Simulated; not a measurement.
Program: an electronic-structure code.

Input:

```yaml
crystal:
  periodic: [false, false, false]
  atoms:
    - { symbol: W, position_ang: [-0.369792, 0.135796, -0.127099] }
    - { symbol: Cl, position_ang: [-0.862502, 0.515878, 2.135415] }
    - { symbol: H, position_ang: [1.098938, -0.098413, -0.900248] }
    - { symbol: F, position_ang: [-0.063067, 1.956664, -0.221256] }
    - { symbol: F, position_ang: [-1.426069, -1.382106, -0.066144] }
    - { symbol: H, position_ang: [0.788068, -0.7558, 0.69196] }
    - { symbol: F, position_ang: [-0.914472, 0.154311, -1.936338] }
    - { symbol: Br, position_ang: [2.878896, 1.357746, 1.839479] }
    - { symbol: H, position_ang: [1.686299, 1.315123, 2.63043] }
basis:
  gaussian: { orbitals: def2-SVP }
hamiltonian:
  xc: b3lyp
  dispersion: d4
neb:
  order_check: false
  images: 7
  f_tol: 0.05
  max_iterations: 8
  spring: -5.0
  final_atoms:
    - { symbol: W, position_ang: [-0.02946579, 0.28975071, -0.38555078] }
    - { symbol: Cl, position_ang: [0.75500858, 0.41376499, 3.35445427] }
    - { symbol: H, position_ang: [1.0484644, -0.5895556, 0.54811441] }
    - { symbol: F, position_ang: [-1.0125157, 1.51709465, 0.57528371] }
    - { symbol: F, position_ang: [-1.58860303, -0.13609148, -1.37626757] }
    - { symbol: H, position_ang: [-0.64530788, -0.98066023, 0.51785897] }
    - { symbol: F, position_ang: [0.82914581, -0.33199589, -1.89657109] }
    - { symbol: Br, position_ang: [1.94233187, 1.79469466, 0.02058952] }
    - { symbol: H, position_ang: [1.51724073, 1.22219719, 2.68828755] }
  initial_path:
    images:
      - { positions_ang: [[-0.369792, 0.135796, -0.127099], [-0.862502, 0.515878, 2.135415], [1.098938, -0.098413, -0.900248], [-0.063067, 1.956664, -0.221256], [-1.426069, -1.382106, -0.066144], [0.788068, -0.7558, 0.69196], [-0.914472, 0.154311, -1.936338], [2.878896, 1.357746, 1.839479], [1.686299, 1.315123, 2.63043]] }
      - { positions_ang: [[-0.2794196, 0.09954079, -0.0919631], [-0.62401814, 0.38844919, 2.28945765], [1.25173987, -0.0667866, -0.68752574], [-0.05949837, 1.92757563, -0.16481061], [-1.53370999, -1.0489202, -0.02935925], [0.59838661, -0.99904821, 0.52440423], [-0.70476458, 0.11082968, -1.91107855], [2.62568072, 1.51858082, 1.58948164], [1.54190249, 1.2689779, 2.52759274]] }
      - { positions_ang: [[-0.1890472, 0.06328558, -0.05682719], [-0.38553428, 0.26102038, 2.44350029], [1.40454174, -0.03516019, -0.47480349], [-0.05592974, 1.89848725, -0.10836521], [-1.64135099, -0.7157344, 0.00742549], [0.40870521, -1.24229642, 0.35684845], [-0.49505715, 0.06734836, -1.8858191], [2.37246544, 1.67941563, 1.33948429], [1.39750597, 1.22283281, 2.42475548]] }
      - { positions_ang: [[-0.0986748, 0.02703037, -0.02169129], [-0.14705042, 0.13359156, 2.59754294], [1.55734361, -0.00353379, -0.26208123], [-0.05236111, 1.86939888, -0.05191982], [-1.74899198, -0.3825486, 0.04421024], [0.21902382, -1.48554463, 0.18929268], [-0.28534973, 0.02386705, -1.86055965], [2.11925016, 1.84025045, 1.08948693], [1.25310946, 1.17668771, 2.32191822]] }
      - { positions_ang: [[-0.00830241, -0.00922484, 0.01344461], [0.09143344, 0.00616275, 2.75158558], [1.71014547, 0.02809261, -0.04935898], [-0.04879249, 1.84031051, 0.00452557], [-1.85663297, -0.0493628, 0.08099498], [0.02934243, -1.72879284, 0.0217369], [-0.0756423, -0.01961427, -1.83530021], [1.86603488, 2.00108526, 0.83948957], [1.10871294, 1.13054261, 2.21908096]] }
      - { positions_ang: [[-0.01359325, 0.06551905, -0.08630424], [0.25732722, 0.10806331, 2.90230275], [1.54472521, -0.12631944, 0.10000937], [-0.28972329, 1.75950654, 0.14721511], [-1.78962549, -0.07104497, -0.28332066], [-0.13932015, -1.54175969, 0.14576742], [0.15055473, -0.09770968, -1.85061793], [1.88510913, 1.94948761, 0.63476456], [1.21084489, 1.15345626, 2.33638261]] }
      - { positions_ang: [[-0.0188841, 0.14026293, -0.18605308], [0.42322101, 0.20996387, 3.05301992], [1.37930494, -0.2807315, 0.24937772], [-0.53065409, 1.67870258, 0.28990464], [-1.722618, -0.09272714, -0.64763629], [-0.30798273, -1.35472654, 0.26979794], [0.37675176, -0.17580508, -1.86593565], [1.90418337, 1.89788996, 0.43003955], [1.31297684, 1.1763699, 2.45368426]] }
      - { positions_ang: [[-0.02417494, 0.21500682, -0.28580193], [0.58911479, 0.31186443, 3.20373709], [1.21388467, -0.43514355, 0.39874606], [-0.77158489, 1.59789861, 0.43259418], [-1.65561051, -0.11440931, -1.01195193], [-0.47664531, -1.16769339, 0.39382846], [0.60294879, -0.25390049, -1.88125337], [1.92325762, 1.84629231, 0.22531454], [1.41510879, 1.19928355, 2.57098591]] }
      - { positions_ang: [[-0.02946579, 0.28975071, -0.38555078], [0.75500858, 0.41376499, 3.35445427], [1.0484644, -0.5895556, 0.54811441], [-1.0125157, 1.51709465, 0.57528371], [-1.58860303, -0.13609148, -1.37626757], [-0.64530788, -0.98066023, 0.51785897], [0.82914581, -0.33199589, -1.89657109], [1.94233187, 1.79469466, 0.02058952], [1.51724073, 1.22219719, 2.68828755]] }
```

Launched with:

```bash
$ dft run input.yaml --threads 4 --pin off --max-ram 5120MiB --backend cpu --events-out ev --progress --plain --runs-dir out
```

Q: What happens when this is run?

A: The input was rejected before any iteration.

```
Error: invalid value for `neb.spring`: must be finite and > 0; got -5 eV/Å²
```

The B3LYP-D4/def2-SVP path search behind this (9 atoms in its input) lasted 0.03 s of wall time on 4 threads of Arm Neoverse V1. The host was shared with other jobs. The program was a development build.
